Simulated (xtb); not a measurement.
xtb input (GFN1-xTB):

```bash
xtb mol.xyz --gfn 1 --opt tight --chrg 0 --uhf 0
```
mol.xyz:
```
15

C      1.71586025    -0.61535623    -0.70207511
Ge    -0.00029993     0.00086406     0.00187840
C     -1.47721732    -0.22328738    -1.27515731
N     -0.45325784    -1.01490590     1.48084657
N      0.28886294     1.76027425     0.53894295
H      1.64059450    -1.65929585    -1.00468061
H      2.01789322    -0.02082513    -1.56521559
H      2.48390979    -0.52756061     0.06620419
H     -2.40611395     0.16641151    -0.85657925
H     -1.61686378    -1.27855819    -1.51174193
H     -1.26393474     0.31699392    -2.19780674
H      0.06579089    -0.78559645     2.31849731
H     -1.43962915    -1.02032877     1.70310355
H      0.78318323     2.33549539    -0.13121742
H     -0.53632538     2.25989765     0.84419588
```

End of the output:

```
     1   6 C        7   1 H                                       1.0914870
     1   6 C        8   1 H                                       1.0915401
     3   6 C        9   1 H                                       1.0908868
     3   6 C       10   1 H                                       1.0897354
     3   6 C       11   1 H                                       1.0910588
     4   7 N       12   1 H                                       1.0095730
     4   7 N       13   1 H                                       1.0089842
     5   7 N       14   1 H                                       1.0084314 (min)
     5   7 N       15   1 H                                       1.0092517

 * 4 distinct bonds (by element types)

   Z      Z             #   av. dist./Å        max./Å        min./Å
   1 H    6 C           6     1.0910409     1.0915401     1.0897354
   1 H    7 N           4     1.0090601     1.0095730     1.0084314
   6 C   32 Ge          2     1.9658514     1.9731873     1.9585155
   7 N   32 Ge          2     1.8678017     1.8769622     1.8586413

optimized geometry written to: xtbopt.xyz

           -------------------------------------------------
          | TOTAL ENERGY              -17.696511716595 Eh   |
          | GRADIENT NORM               0.000429980525 Eh/α |
          | HOMO-LUMO GAP               6.529168405942 eV   |
           -------------------------------------------------

------------------------------------------------------------------------
------------------------------------------------------------------------
 total:
 SCF:
 ANC optimizer:
```
